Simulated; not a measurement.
Values are calculated unless marked as measured or tabulated.
Species: Am17+. Configuration: [Xe] 4f14 5d10.

Code: a radial shooting solver on a logarithmic mesh with Libxc functionals. Model: Dirac Kohn-Sham, exchange-only PBE, spin-unpolarised, spherical densities, finite nucleus; Fermi nuclear charge, rms radius 5.9048 fm.

Energy parts (eV):
total: -827445.33
kinetic: 1030546.96
electron-nucleus: -2125680.28
Hartree: 281039.28
exchange: -13351.29

Orbitals (lengths in bohr, moments of r in powers of bohr; r(max) is where P^2 peaks; r(90%) holds 90 % of the orbital's charge):
| orbital | occ. | eigenvalue (eV) | r(max) | <r^4> | r(90%) | small-component weight |
|---|---|---|---|---|---|---|
| 1s1/2 | 2 | -125407.1 | 0.007664 | 1.653e-07 | 0.0242 | 1.37e-01 |
| 2s1/2 | 2 | -23976.09 | 0.04622 | 0.00002204 | 0.0853 | 3.26e-02 |
| 2p1/2 | 2 | -23185.71 | 0.03266 | 0.00001244 | 0.0737 | 3.28e-02 |
| 2p3/2 | 4 | -18691.37 | 0.04199 | 0.00002483 | 0.0878 | 2.73e-02 |
| 3s1/2 | 2 | -6357.510 | 0.1307 | 0.0007819 | 0.207 | 1.12e-02 |
| 3p1/2 | 2 | -5990.862 | 0.1206 | 0.0006576 | 0.199 | 1.12e-02 |
| 3p3/2 | 4 | -4946.352 | 0.1391 | 0.001086 | 0.225 | 9.61e-03 |
| 3d3/2 | 4 | -4361.296 | 0.1067 | 0.0006816 | 0.201 | 9.50e-03 |
| 3d5/2 | 6 | -4153.205 | 0.1115 | 0.0007854 | 0.209 | 9.11e-03 |
| 4s1/2 | 2 | -1886.724 | 0.2901 | 0.01554 | 0.435 | 4.14e-03 |
| 4p1/2 | 2 | -1718.556 | 0.2856 | 0.01564 | 0.437 | 4.04e-03 |
| 4p3/2 | 4 | -1440.890 | 0.3209 | 0.02453 | 0.488 | 3.43e-03 |
| 4d3/2 | 4 | -1172.229 | 0.3080 | 0.02514 | 0.493 | 3.22e-03 |
| 4d5/2 | 6 | -1121.583 | 0.3180 | 0.02839 | 0.508 | 3.07e-03 |
| 4f5/2 | 6 | -768.3925 | 0.2680 | 0.02808 | 0.508 | 2.73e-03 |
| 4f7/2 | 8 | -754.7575 | 0.2723 | 0.02974 | 0.516 | 2.67e-03 |
| 5s1/2 | 2 | -663.5287 | 0.5945 | 0.2521 | 0.869 | 1.42e-03 |
| 5p1/2 | 2 | -595.3473 | 0.6083 | 0.2905 | 0.902 | 1.33e-03 |
| 5p3/2 | 4 | -523.5056 | 0.6770 | 0.4371 | 0.999 | 1.13e-03 |
| 5d3/2 | 4 | -420.5152 | 0.7171 | 0.6137 | 1.09 | 9.60e-04 |
| 5d5/2 | 6 | -408.8578 | 0.7375 | 0.6805 | 1.12 | 9.19e-04 |

The highest occupied level is 5d5/2 at -408.86 eV. The electron density at the nucleus is 7.879e+06 e/bohr^3.

Cost: the calculation behind this needed 0.16 s of wall time on one thread (processor not recorded).
